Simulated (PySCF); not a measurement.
# Vertical excitation energies

Species: C₄H₉FN₂Si.
Atom-mapped SMILES: `[CH3:1][C:2]#[C:3][CH2:4][NH:5][Si@@H:6]([NH2:7])[F:8]` (hydrogens: H9, H10, H11 on C1; H12, H13 on C4; H14 on N5; H15 on Si6; H16, H17 on N7)

Method used: TDDFT CAM-B3LYP/def2-SVPD, vertical, gas phase, core orbitals frozen in the response in PySCF 2.14.0, density-fitted response routines. The structure is a single GFN2-xTB conformer in the gas phase; no vibrational or solvent corrections. Torsions of this conformer, `[CH3:1][C:2]#[C:3][CH2:4][NH:5][Si@@H:6]([NH2:7])[F:8]`: C3–C4–N5–Si6 156°, C4–N5–Si6–N7 -171°, H–N7–Si6–N5 180°, H–N7–Si6–N5 41°.

```tsv
state	E (eV)	λ (nm)	ν̃ (cm⁻¹)	f	|μ| (D)	main configurations (H = HOMO, L = LUMO)
S1	6.45	192.1	52060	0.0075	0.55	H→L (27%), H→L+2 (22%), H→L+3 (9%)
S2	6.63	186.9	53500	0.013	0.72	H→L (37%), H-1→L+4 (15%)
S3	6.87	180.5	55390	0.0076	0.54	H-1→L+4 (20%), H-1→L (12%), H→L+3 (10%)
S4	6.95	178.5	56020	0.0069	0.51	H-1→L (33%), H→L+1 (12%), H-1→L+1 (12%)
S5	6.99	177.4	56370	0.0002	0.09	H-1→L+4 (18%), H-2→L+4 (14%), H→L+4 (12%)
S6	7.07	175.3	57060	0.031	1.07	H-2→L (33%), H→L+1 (17%), H-1→L+1 (15%)
S7	7.15	173.3	57690	0.017	0.80	H→L+2 (19%), H-2→L+1 (17%), H-3→L (15%)
S8	7.48	165.9	60290	0.039	1.18	H-3→L+1 (24%), H→L+3 (18%), H-3→L (16%)
```

Triplets (Tamm–Dancoff): T1 5.52 eV, H→L+4 (17%), H-2→L+4 (16%), H-1→L+3 (9%); T2 5.96 eV, H→L+4 (13%), H→L+2 (9%), H-1→L+3 (9%); T3 6.02 eV, H-1→L+4 (30%).

The lowest singlet comes at 192 nm (623 kJ/mol) in the vacuum ultraviolet; it is weak; its leading configuration is HOMO→LUMO (27%). The most intense listed level is S8 at 7.48 eV (166 nm, f = 0.039), 1.02 eV above S1. It is the last of those listed, so stronger ones may follow. Löwdin shares by element: HOMO carbon 42% or more, nitrogen 33% or more (atoms not listed hold the other 25%); LUMO carbon 31% or more, silicon 22% (atoms not listed hold the other 47%). Weighted by f, the mean energy of these states is 7.11 eV. Of the 8 states listed, 4 reach f = 0.01 and 1 stays under 0.0005. The oscillator strengths of these states sum to 0.122; summed over the whole spectrum of an exact calculation they would give the number of electrons, 70 (Thomas–Reiche–Kuhn). The window holds the lowest 8 singlets.

Hardware: Arm Neoverse V2, one thread, on a shared host. Cost: 60 s of wall time (grids of density and orbitals included), 1.1 GiB resident at most.
